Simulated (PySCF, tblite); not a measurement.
Calculations on `Br[SiH2]CC[O]` [radical], in the order of a workflow; each names the level of the geometry that it ran on. Settings lines and outputs come from a driver script.

Species: C2H6BrOSi (doublet state).
Bonds: O1–C2, C2–C3, C3–Si4, Si4–Br5. Hydrogens: H6, H7 on C2; H8, H9 on C3; H10, H11 on Si4.

Step 1: GFN2-xTB geometry optimisation, gas phase (tblite 0.8.0) (from a force-field or distance-geometry start)
```json
{"job": {"kind": "relax", "xc": "GFN2-xTB", "basis": "xTB"}, "charge": 0, "multiplicity": 2}
```
```
step      E/eV     max force
  0    -466.83746    2.996
  1    -467.03788    0.715
  2    -467.07355    0.562
...
 40    -467.26049    0.019
 41    -467.26053    0.024
 42    -467.26057    0.020
 43    -467.26059    0.011
 44    -467.26060    0.009
```

Energy lowered by 9.8 kcal/mol over 44 steps; largest atomic force 0.009 eV/Å at the end. «max force» is the largest atomic force in eV/Å.

Step 2: GFN2-xTB harmonic vibrations, gas phase (tblite 0.8.0) (on the GFN2-xTB geometry)
```json
{"job": {"kind": "ir", "xc": "GFN2-xTB", "basis": "xTB"}, "charge": 0, "multiplicity": 2}
```
```
(table of modes left out)
```

27 modes from -16 to 2988 cm⁻¹ (unscaled, harmonic, a negative number standing for an imaginary wavenumber); zero-point energy 46.0 kcal/mol from the real modes; the lowest is imaginary at this level.

Step 3: UKS B3LYP, def2-TZVP with a decontracted core on Br, pcH-1 on C H O Si, non-relativistic, mean-field spin-orbit, GIAO (PySCF 2.14.0) (on the GFN2-xTB geometry)
```json
{"job": {"kind": "epr", "basis": "pcH-1"}, "charge": 0, "multiplicity": 2}
```
```
...
E = -3018.72819919 Eh   <S^2> = 0.7541 (exact 0.7500)
g shifts (ppm)      1          2          3
  rmc          -315       -315       -315
  gc            -17         80         89
  oz_so         234      22088      23571
  total         -97      21856      23348
hyperfine (MHz)  atom isotope    a_iso     a_fc   dipolar eigenvalues
    0   17O     -67.13     -67.23   -235.42    116.93    118.50
    1   13C     -35.51     -35.67     -5.21     -1.15      6.36
    2   13C      -3.92      -4.05     -3.17     -1.57      4.74
    3  29Si       7.35       7.63     -1.08      0.26      0.82
    4  79Br     200.20     198.34   -152.30   -148.28    300.58
    5    1H      53.80      53.75     -5.44     -4.82     10.26
    6    1H     227.95     227.95     -7.48     -2.16      9.64
    7    1H       2.35       2.33     -2.85     -2.61      5.46
    8    1H      -3.24      -3.26     -2.66     -1.36      4.02
    9    1H       2.51       2.47     -1.58     -0.91      2.50
   10    1H       0.96       0.93     -1.54     -0.76      2.30
```

⟨S²⟩ 0.754; g_iso 2.0174. rmc, gc and oz_so are the mass-correction, gauge-correction and orbital-Zeeman/spin–orbit parts of the g shift along its three principal axes; a_iso is the isotropic hyperfine coupling and a_fc its Fermi-contact part. The log counts atoms from 0, this text from 1.

**Question.** CPU time on one thread of an Arm Neoverse V2, no GPU, shared host?

**Answer.** Step 3 CPU time: 2.0 min.

Geometry of the electronic-property runs (GFN2-xTB):
```
atom  x, y, z in Å
O1    -0.654   -1.746   -0.080
C2    -1.201   -0.554    0.142
C3    -0.396    0.615   -0.465
Si4    1.415    0.421    0.078
Br5    1.573   -1.655    0.950
H6    -1.391   -0.365    1.221
H7    -2.206   -0.558   -0.328
H8    -0.448    0.552   -1.553
H9    -0.826    1.571   -0.168
H10    2.370    0.434   -1.020
H11    1.769    1.287    1.195
```

 (This holds for the electronic-property runs.)

One conformer stands for the species.
